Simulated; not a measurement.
All-electron atom: Db4+ in [Rn] 5f14 6d1. Calculated with a radial shooting solver on a logarithmic mesh with Libxc functionals: Dirac Kohn-Sham, LDA (Slater exchange, Perdew-Wang correlation), spin-unpolarised, spherical densities, finite nucleus; open shells fill j = l - 1/2 first; Fermi nuclear charge, rms radius 5.96 fm (estimated from 0.836 A^(1/3) + 0.57 fm).

Radial electron density D(r) = 4 pi r^2 rho(r):

| r (bohr) | D(r) (e/bohr) |
|---|---|
| 0.0008829 | 42.51 |
| 0.001028 | 50.39 |
| 0.001197 | 59.37 |
| 0.001404 | 70.07 |
| 0.001635 | 81.39 |
| 0.001903 | 93.75 |
| 0.002215 | 106.9 |
| 0.0026 | 121.4 |
| 0.003027 | 135.1 |
| 0.003523 | 148.3 |
| 0.004102 | 160.0 |
| 0.004814 | 170.0 |
| 0.005604 | 176.2 |
| 0.006524 | 178.8 |
| 0.007595 | 177.3 |
| 0.008912 | 172.0 |
| 0.01038 | 164.8 |
| 0.01208 | 157.5 |
| 0.01406 | 153.0 |
| 0.01637 | 153.9 |
| 0.01921 | 162.3 |
| 0.02236 | 176.5 |
| 0.02603 | 192.9 |
| 0.03031 | 205.9 |
| 0.03557 | 209.4 |
| 0.04141 | 201.2 |
| 0.0482 | 186.1 |
| 0.05612 | 173.9 |
| 0.06585 | 174.7 |
| 0.07666 | 189.4 |
| 0.08925 | 206.3 |
| 0.1039 | 208.5 |
| 0.1219 | 187.4 |
| 0.1419 | 157.7 |
| 0.1652 | 141.2 |
| 0.1924 | 147.0 |
| 0.2258 | 159.8 |
| 0.2628 | 153.0 |
| 0.306 | 122.3 |
| 0.3562 | 86.21 |
| 0.4146 | 64.94 |
| 0.4866 | 60.64 |
| 0.5665 | 60.69 |
| 0.6595 | 55.10 |
| 0.7677 | 44.57 |
| 0.9009 | 33.24 |
| 1.049 | 24.57 |
| 1.221 | 17.59 |
| 1.421 | 11.72 |
| 1.668 | 6.776 |
| 1.942 | 3.510 |
| 2.261 | 1.573 |
| 2.632 | 0.6089 |
| 3.088 | 0.1911 |
| 3.595 | 0.05386 |
| 4.186 | 0.01242 |
| 4.873 | 0.002194 |
| 5.718 | 0.0002433 |

D(r) has 5 maxima, at r = 0.00668, 0.0344, 0.0982, 0.235, 0.536 bohr, and minima at 0.0149, 0.0603, 0.171, 0.479 bohr, inside which lie 2.17, 10.67, 30.39, 63.97 electrons.

The calculation behind this took 0.2 s of wall time on one thread (processor not recorded).
